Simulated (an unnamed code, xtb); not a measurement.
**Two structures of C2H8LiNSi**

We compare a, a singlet given by its coordinates, with b, a singlet given by its coordinates. Both are isolated molecules in the gas phase, relaxed with B3LYP-D3(BJ)/def2-SVP.

a (Å):

```xyz
13

C    -0.3678   -0.6336   -2.1280
C    -0.4625    1.8197   -0.2913
Li    1.8441    1.6385    0.4828
N     1.6194   -0.0676    0.1641
Si   -0.0020   -0.0534   -0.3616
H     2.0858   -0.9705    0.2075
H    -1.0243   -0.7407    0.5118
H     0.2414   -0.0771   -2.8599
H    -1.4326   -0.5030   -2.3868
H    -0.1274   -1.7042   -2.2428
H    -0.3842    2.2547    0.7262
H     0.1376    2.4309   -0.9953
H    -1.5115    1.9752   -0.5884
```

Close contacts (Å): C1–Si5 1.89, C2–Li3 2.44, C2–Si5 1.93, Li3–N4 1.75, Li3–Si5 2.64, N4–Si5 1.70, C1–H8 1.10, C1–H9 1.10, C1–H10 1.10, C2–H11 1.11, C2–H12 1.11, C2–H13 1.10, N4–H6 1.02, Si5–H7 1.51.

b (Å):

```xyz
13

C    -0.3813   -0.7540   -1.9257
C    -0.6231    1.9801   -0.6086
Li    1.3776   -0.5891    1.5737
N     1.8084    0.1777    0.0610
Si    0.1870    0.2758   -0.4407
H     2.5376    0.5365   -0.5500
H    -0.4565   -0.3841    0.8110
H     0.0176   -0.3245   -2.8613
H    -1.4809   -0.7751   -2.0132
H    -0.0157   -1.7907   -1.8528
H    -0.4064    2.6106    0.2684
H    -0.2308    2.5013   -1.4993
H    -1.7176    1.9041   -0.7243
```

Close contacts (Å): C1–Si5 1.89, C2–Si5 1.89, Li3–N4 1.75, Li3–Si5 2.49, N4–Si5 1.70, C1–H8 1.10, C1–H9 1.10, C1–H10 1.10, C2–H11 1.10, C2–H12 1.10, C2–H13 1.10, Li3–H7 2.00, N4–H6 1.02, Si5–H7 1.55.

**Question.** Which of the two would you expect CCSD(T)/def2-SVP + ΔMP2/def2-TZVPP electronic energies to favour?

**Answer.** Structure b; the calculation gives E(b) − E(a) = −1.64 kcal/mol.

Level by level:

| level | geometry | E(b) − E(a) (kcal/mol) | departure from the last row (kcal/mol) | job, with rough time for the two |
| --- | --- | --- | --- | --- |
| B3LYP-D3(BJ)/def2-SVP | B3LYP-D3(BJ)/def2-SVP | −1.25 | +0.40 | optimisation, 51 s |
| HF/def2-SVP | B3LYP-D3(BJ)/def2-SVP | −1.18 | +0.46 | part of the CCSD(T) run |
| MP2/def2-SVP | B3LYP-D3(BJ)/def2-SVP | −1.33 | +0.32 | part of the CCSD(T) run |
| CCSD(T)/def2-SVP | B3LYP-D3(BJ)/def2-SVP | −1.32 | +0.32 | single point |
| CCSD(T)/def2-SVP + ΔMP2/def2-TZVPP | B3LYP-D3(BJ)/def2-SVP | −1.64 |  | single point, 38 s |

The levels shown agree on the order. The largest departure from CCSD(T)/def2-SVP + ΔMP2/def2-TZVPP is that of HF/def2-SVP, 0.46 kcal/mol. Levels run at GFN2-xTB geometries aren't shown. The last row adds to CCSD(T) the change of the MP2 difference between the two basis sets, here −0.32 kcal/mol.

With harmonic frequencies from B3LYP-D3(BJ)/def2-SVP (ideal gas, rigid rotor, one conformer each, 400 K, 1 atm): on the last row, ΔE + ΔZPE = −1.36, ΔH = −1.53, ΔG = −1.04 kcal/mol.

The correlated steps freeze 8 core orbitals; the last core shell of Li is correlated, in a basis made for valence electrons. Mirror images aren't counted in ΔG. Codes used: unnamed code; the last row on 2 threads of Arm Neoverse V1 on a shared host.
